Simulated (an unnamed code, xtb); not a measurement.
System: C₄H₆GeS, net charge 0, singlet state. SMILES: [GeH3][c]1cccs1

Atoms: Ge1, C2, C3, C4, C5, S6, H7, H8, H9, H10, H11, H12. Bonds: Ge1-C2, Ge1-H7, Ge1-H8, Ge1-H9, C2-C3, C2-S6, C3-C4, C3-H10, C4-C5, C4-H11, C5-S6, C5-H12.

Optimised bond lengths (Å) and angles (degrees) at several levels: GFN1-xTB with xtb; GFN2-xTB with xtb; HF/def2-TZVP with the unnamed code; SVWN5/def2-TZVP with the unnamed code; B3LYP-D3(BJ)/def2-TZVP with the unnamed code.

```tsv
coordinate	GFN1-xTB	GFN2-xTB	HF/def2-TZVP	SVWN5/def2-TZVP	B3LYP-D3(BJ)/def2-TZVP
Ge1-C2	1.920	1.929	?	1.916	1.943
Ge1-H7	1.489	1.493	?	1.539	1.538
Ge1-H8	1.488	1.491	?	1.537	1.536
C2-C3	1.369	1.364	?	1.374	1.373
C2-S6	1.726	1.730	?	1.705	1.726
C3-C4	1.419	1.411	?	1.408	1.421
C3-H10	1.084	1.077	?	1.093	1.081
C4-C5	1.357	1.357	?	1.367	1.365
C2-Ge1-H7	110.7	110.8	?	111.0	110.7
C2-Ge1-H8	110.0	108.6	?	106.4	107.0
```

Problem. Fill in the missing entries.

Solution. 
- Ge1-C2, HF/def2-TZVP: 1.949
- Ge1-H7, HF/def2-TZVP: 1.535
- Ge1-H8, HF/def2-TZVP: 1.534
- C2-C3, HF/def2-TZVP: 1.353
- C2-S6, HF/def2-TZVP: 1.721
- C3-C4, HF/def2-TZVP: 1.429
- C3-H10, HF/def2-TZVP: 1.073
- C4-C5, HF/def2-TZVP: 1.344
- C2-Ge1-H7, HF/def2-TZVP: 110.6
- C2-Ge1-H8, HF/def2-TZVP: 107.3
